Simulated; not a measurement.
C$_{2}$H$_{10}$AsNSi, SMILES `CN(C)[AsH][SiH3]`. The species carries charge 0 and has multiplicity 1.

```xyz
15

C    -1.553   -0.836   -0.859
N    -0.273   -0.353   -0.390
C     0.738   -0.446   -1.424
As   -0.365    1.418    0.280
Si    1.153    0.941    2.040
H    -1.440   -1.870   -1.202
H    -1.970   -0.252   -1.699
H    -2.281   -0.832   -0.045
H     1.701   -0.090   -1.049
H     0.863   -1.496   -1.708
H     0.494    0.124   -2.337
H    -1.554    1.144    1.196
H     2.473    0.629    1.430
H     1.311    2.136    2.915
H     0.702   -0.217    2.851
```

Question: List the harmonic frequencies (cm⁻¹, unscaled) at PBE0-D4/def2-TZVP. (Best estimate.)

Answer: Computed: 37, 89, 127, 225, 247, 270, 291, 353, 362, 447, 541, 563, 682, 782, 876, 934, 940, 976, 1073, 1114, 1166, 1228, 1254, 1432, 1459, 1472, 1483, 1488, 1502, 2189, 2210, 2224, 2239, 2948, 2955, 3056, 3060, 3109, 3117.

Question: Is this a minimum?

Answer: Yes, all 39 modes are real.

Question: Give the ideal-gas thermochemistry at 298.15 K and 1 bar (rigid rotor, harmonic oscillator; point group C1, symmetry number 1).

Answer: Zero-point energy 302.2 kJ/mol; H(298) − E = 328.1 kJ/mol; entropy 390.7 J/(mol·K), of which translation 171.4, rotation 117.4, vibration 101.9; G(298) − E = 211.6 kJ/mol. Modes under 100 cm⁻¹ are hindered rotations or soft bends, so the harmonic entropy is rough.

Wall times of runs on this molecule (15 atoms): PBE0-D4/def2-TZVP relaxation, 55 s; PBE0-D4/def2-TZVP vibrational analysis, 3.2 min. They ran on 4 threads of AMD EPYC 9R45. The hosts were shared, so the times are rough. The program was a development build.
